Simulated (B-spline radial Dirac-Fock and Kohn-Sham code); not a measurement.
## Electron momentum distribution of Lr⁷²⁺: Compton profiles

System: the Lr⁷²⁺ ion, configuration [Ar] 3d10 4s2 4p1.

Method: the impulse approximation on configuration-average Dirac-Fock orbitals. Computed with an atomic code on a B-spline grid. pz is in atomic units of momentum; subshell profiles are per electron, for a selection of subshells; open shells are spread over both j values by their weights.

```
 pz   J total  J 1s1/2   J 3s1/2   J 3d5/2   J 4p3/2
  0    0.8297  0.00613    0.0476    0.0211    0.0553
0.5    0.8279  0.00613    0.0475    0.0211    0.0553
0.6    0.8271  0.00613    0.0474    0.0211    0.0553
0.8    0.8251  0.00613    0.0473    0.0211    0.0553
  1    0.8225  0.00613    0.0471    0.0211    0.0552
1.2    0.8194  0.00613    0.0468    0.0211    0.0552
1.4    0.8158  0.00613    0.0466    0.0211    0.0552
1.6    0.8117  0.00613    0.0463    0.0211    0.0551
1.8    0.8071  0.00613    0.0459    0.0211    0.0550
  2    0.8020  0.00613    0.0455    0.0211    0.0548
2.5    0.7877  0.00612    0.0444    0.0211    0.0543
  3    0.7712  0.00612    0.0431    0.0211    0.0533
  4    0.7341  0.00611    0.0398    0.0211    0.0500
  5    0.6948  0.00610    0.0361    0.0211    0.0445
  7    0.6210  0.00607    0.0278    0.0210    0.0298
 10    0.5327  0.00601    0.0163    0.0204    0.0116
 15    0.3984  0.00587   0.00587    0.0175   0.00628
 20    0.2744  0.00568   0.00384    0.0126   0.00448
 30    0.1316  0.00518   0.00314   0.00450  0.000667
 40   0.06920  0.00458   0.00132   0.00133  0.000489
 60   0.02433  0.00336  0.000156  0.000126  0.000230
100  0.006368  0.00161  0.000102  2.95e-06  2.23e-05
```

J(0) = 0.8297. The 4s1/2 subshell gives the largest part, 19 %.

Mean momentum ⟨p⟩ by subshell (a.u.): 1s1/2 142, 2s1/2 50.2, 2p1/2 64.3, 2p3/2 47.4, 3s1/2 24.8, 3p1/2 29.3, 3p3/2 24.4, 3d3/2 29.1, 3d5/2 27.8, 4s1/2 15.4, 4p1/2 17.2, 4p3/2 15.4.
